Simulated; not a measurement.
`BB(C)C` + `[F][GeH2][O][SiH3]` → `[BH2][GeH2][F]` + `CB(C)O[SiH3]` at 298.15 K and 1 bar (redistribution).

Program: an electronic-structure code. Geometries: PBE0-D4/def2-TZVP. ΔE: electronic, gas phase. CCSD(T)/CBS adds triple-zeta CCSD(T) − MP2 to the extrapolated MP2 energy (def2 sets, frozen cores). For Ge outer-core shells are correlated without core-valence functions, which leaves a few kJ/mol of doubt a bond. Scalar relativity is left out up to krypton. One conformer a species, not always the lowest.

```json
{"species": "`BB(C)C`", "CCSD(T)/CBS energy (Eh)": "-130.47941", "H − E (kJ/mol)": "273.0", "S (J/(mol·K))": "320.8"}
{"species": "`[F][GeH2][O][SiH3]`", "CCSD(T)/CBS energy (Eh)": "-2543.25592", "H − E (kJ/mol)": "146.5", "S (J/(mol·K))": "360.2"}
{"species": "`[BH2][GeH2][F]`", "CCSD(T)/CBS energy (Eh)": "-2203.09407", "H − E (kJ/mol)": "114.9", "S (J/(mol·K))": "302.8"}
{"species": "`CB(C)O[SiH3]`", "CCSD(T)/CBS energy (Eh)": "-470.67451", "H − E (kJ/mol)": "306.2", "S (J/(mol·K))": "380.7"}
```

H − E and S are ideal-gas, rigid-rotor, harmonic terms from PBE0-D4/def2-TZVP, for one conformer and one mirror image of each species. 1 Eh = 2625.50 kJ/mol, R = 8.31446 J/(mol·K).

Q: By hand: ΔE, ΔH, ΔS and ΔG.

A: ΔE = (-2203.09407) + (-470.67451) − (-130.47941) − (-2543.25592) = -0.03325 Eh = -87.3 kJ/mol. Δ(H − E) = 114.9 + 306.2 − 273.0 − 146.5 = 1.6, so ΔH = -85.7 kJ/mol. ΔS = 302.8 + 380.7 − 320.8 − 360.2 = 2.5 J/(mol·K). ΔG = -85.7 − 298.15 × (2.5)/1000 = -86.4 kJ/mol.

Q: By hand: the equilibrium constant, and the temperature at which ΔG would vanish if ΔH and ΔS stayed fixed.

A: log₁₀ K = −ΔG/(RT ln 10) = 15.1. ΔH and −TΔS have one sign here, so there is no such temperature. One of them is within its doubt of zero, so this could turn.

The number of gas molecules stays the same, so ΔS is small and ΔH decides. A doubt of 5 kJ/mol in ΔE shifts log₁₀ K by 0.9 here. Other conformers and mirror images would add mixing entropy, several J/(mol·K) or more a flexible species. Modes under 60 cm⁻¹, often nearly free rotors, make the harmonic entropy too high. These are equilibria of isolated gas molecules and say nothing of rates. Largest T1 diagnostic: 0.012 (customary marks: 0.02 for closed shells, 0.045 for open ones).

Wall times of runs on species here (7 to 14 atoms): PBE0-D4/def2-TZVP relaxation (4 runs), 15 s to 5 min each; PBE0-D4/def2-TZVP vibrational analysis (4 runs), 64 s to 5.7 min each. They ran on 2 to 4 threads of Arm Neoverse V1 or Arm Neoverse V2 (where recorded). Some hosts were shared, and the program was a development build.
